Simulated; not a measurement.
A set of 12 reactions (ligand exchange), with CCSD(T)/CBS values in kJ/mol:

```tsv
reaction	ΔE
`[OH][In]([Cl])[O][SiH3]` + `CNC` → `C[N](C)[In]([OH])[Cl]` + `O[SiH3]`	25.8
`C[SiH2]C[AsH2]` + `O[SiH3]` → `[SiH3]O[AsH2]` + `C[SiH2]C`	-0.2
`[AlH2][SiH2]Cl` + `[SH][SnH3]` → `[AlH2][S][SnH3]` + `[SiH3]Cl`	-134.6
`[CH3][Zn][F]` + `FC(F)(F)[SeH]` → `[CH3][Zn][Se]C(F)(F)F` + H–F	-37.8
`CB([SiH3])BCl` + CH₃NH₂ → `CNB(C)[SiH3]` + `BCl`	-152.9
`C[SiH2][SiH](O)O` + HCl → `O[SiH](O)[SiH2]Cl` + CH₄	-101.6
`O[SiH2]OCF` + `CN[SiH2]Cl` → `CN([SiH2]O)[SiH2]Cl` + `OCF`	37.3
`[AlH2][SiH2][SiH3]` + `O[SiH3]` → `[SiH3]O[SiH2][SiH3]` + `[AlH3]`	-80.4
`CB1N[SiH2]1` + `O[SiH3]` → `[SiH3]OB1N[SiH2]1` + CH₄	-109.1
`[F][GeH2][Cl]` + `BO` → `B[O][GeH2][F]` + HCl	38.0
`B/C=C(\F)C=C` + `CSC=N` → `BN=CSC` + `C=CC(=C)F`	-81.1
`[AlH2][SiH2][SiH2][SiH3]` + NH₃ → `N[SiH2][AlH2]` + `[SiH3][SiH3]`	-2.2
```

Isolated molecules relaxed with PBE0-D4/def2-TZVP; ΔE leaves out vibrations. CCSD(T)/CBS is the MP2 limit (def2-TZVPP, def2-QZVPP) plus CCSD(T) − MP2 in def2-TZVPP, frozen cores. This one scheme is used for every species. DFT in def2-TZVPP. B3LYP here is the variant with VWN-RPA as its local correlation; programs differ in this. def2 core potentials past Kr. For As, Ge, In, Se, Sn outer-core shells are correlated without core-valence functions, which leaves a few kJ/mol of doubt a bond. Scalar relativity is left out up to krypton. One conformer a species, not always the lowest. Close contacts that the SMILES don't draw, and that count in the energies: H···Al 2.01 Å in `[AlH2][SiH2][SiH2][SiH3]`.

(1) Give the mean, mean absolute and largest difference (level minus CCSD(T)/CBS, kJ/mol) for: PBE0-D4, B3LYP-D4, ωB97X-V, B2PLYP, PBE0, B3LYP, HF/def2-TZVPP, MP2/def2-TZVPP, SCS-MP2/def2-TZVPP, CCSD(T)/def2-TZVPP, HF/def2-QZVPP, MP2/def2-QZVPP, MP2/CBS(def2), CCSD/CBS(def2). (Estimate.)

The largest T1 diagnostic in the set is 0.016, for `[CH3][Zn][F]` (customary mark 0.02).

CCSD(T)/CBS is a level of theory with its own doubt, and the functionals carry their triple-zeta basis error, so these figures describe this set and don't rank the functionals.

Answers

(1) The program gave:
```json
{"level": "PBE0-D4", "mean": "4.7", "mean absolute": "6.2", "largest": "17.1"}
{"level": "B3LYP-D4", "mean": "-1.1", "mean absolute": "5.5", "largest": "-10.5"}
{"level": "ωB97X-V", "mean": "1.2", "mean absolute": "4.1", "largest": "11.2"}
{"level": "B2PLYP", "mean": "-1.1", "mean absolute": "6.0", "largest": "-15.2"}
{"level": "PBE0", "mean": "5.6", "mean absolute": "6.8", "largest": "20.4"}
{"level": "B3LYP", "mean": "0.5", "mean absolute": "9.0", "largest": "-20.0"}
{"level": "HF/def2-TZVPP", "mean": "-4.8", "mean absolute": "15.9", "largest": "-50.4"}
{"level": "MP2/def2-TZVPP", "mean": "-2.9", "mean absolute": "3.5", "largest": "-9.1"}
{"level": "SCS-MP2/def2-TZVPP", "mean": "-3.3", "mean absolute": "5.6", "largest": "-15.9"}
{"level": "CCSD(T)/def2-TZVPP", "mean": "0.2", "mean absolute": "2.0", "largest": "4.4"}
{"level": "HF/def2-QZVPP", "mean": "-4.9", "mean absolute": "17.1", "largest": "-51.7"}
{"level": "MP2/def2-QZVPP", "mean": "-3.0", "mean absolute": "3.6", "largest": "-10.7"}
{"level": "MP2/CBS(def2)", "mean": "-3.0", "mean absolute": "4.1", "largest": "-11.8"}
{"level": "CCSD/CBS(def2)", "mean": "-0.3", "mean absolute": "2.2", "largest": "-8.1"}
```

Wall times of runs on species here (2 to 15 atoms): PBE0-D4/def2-TZVPP single point (43 runs), 0.15 to 14 s each on 2 to 4 threads, plus one NVIDIA H100 GPU for 3 of the runs; B3LYP-D4/def2-TZVPP single point (43 runs), 0.25 to 22 s each on 2 to 4 threads, plus one NVIDIA H100 GPU for 3 of the runs; wB97X-V/def2-TZVPP single point (43 runs), 0.4 to 29 s each on 2 to 4 threads, plus one NVIDIA H100 GPU for 3 of the runs; MP2/def2-QZVPP single point (33 runs), 2.5 to 39 s each on 2 to 4 threads, plus one NVIDIA H100 GPU for 4 of the runs; CCSD(T)/def2-TZVPP single point (41 runs), 0.25 s to 17 min each on 2 to 4 threads, plus one NVIDIA H100 GPU for 4 of the runs; PBE0-D4/def2-TZVP vibrational analysis (33 runs), 1.2 s to 4.5 min each on 2 to 4 threads, plus one NVIDIA H100 GPU for one of the runs. They ran on various AMD EPYC, Arm Neoverse and Intel Xeon processors (where recorded). Some hosts and some GPUs were shared, and the program was a development build.
